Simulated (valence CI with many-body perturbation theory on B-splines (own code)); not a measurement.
Questions on Cm82+

Computed by valence CI with perturbative core correlation (CI+MBPT): four valence electrons over a frozen Dirac-Fock core [Ne], a basis of 11 s, 11 p, 10 d, 8 f, 5 g, 2 h functions for each j, with the one-electron correlation potential Σ1 (screened to all orders), the two-electron term Σ2, the three-electron term Σ3, Breit, model QED; selected single and double excitations, second order for the rest, scaled by the run's own slope (own B-spline code, finite nucleus).

The last digits are not significant, and no measured levels were compared; by estimate large intervals hold to a few tenths of a per cent, small ones and those within an open d or f shell to about a per cent. Among the levels kept, up to 600 cm⁻¹ of a level comes from second order outside the variational space, and about a tenth of that is noise between levels of different J, which matters for small intervals.

Levels are named by their leading jj configuration (3d3/2^4 stands for four electrons in 3d with j = 3/2), which in mixed levels can hold well under half, so a name can repeat and another be missing.

Rates and lifetimes use the calculated energies. Strong lines usually hold to 10 to 20 %, long lifetimes can be off by a factor of two.

(1) What is the ground level?

(2) Name the longest-lived excited levels whose lifetime is computed, and their main decay.

(3) What is the ionisation energy?

(4) Where does the other parity begin?

(5) How well does LS coupling describe the low levels?

Answers

(1) (3s^2 3p1/2^2) J=0, composition 68 % 3s²3p² ³P + 32 % 3s²3p² ¹S.

(2) (3s^2 3p1/2 3p3/2) J=2 at 10448 × 10³ cm⁻¹ lives 1.34 ns, mostly by E2 to (3s^2 3p1/2^2) J=0.

(3) 12744 eV; NIST lists 12740 ± 170 eV (theoretical).

(4) At (3s 3p1/2^2 3p3/2) J=2, 12482 × 10³ cm⁻¹.

(5) Among the lowest 20 levels the leading LS term, summed over configurations, holds 58 % on average. For single configurations the figures are 54 % in LS and 92 % in jj coupling. Terms mix most in the J = 2 level at 17525 × 10³ cm⁻¹, where the leading one holds 26 %.

The calculation behind this took 87 s of wall time on one thread of Intel Xeon Platinum 8559C (Emerald Rapids). The host was shared with other jobs, which can slow a run.
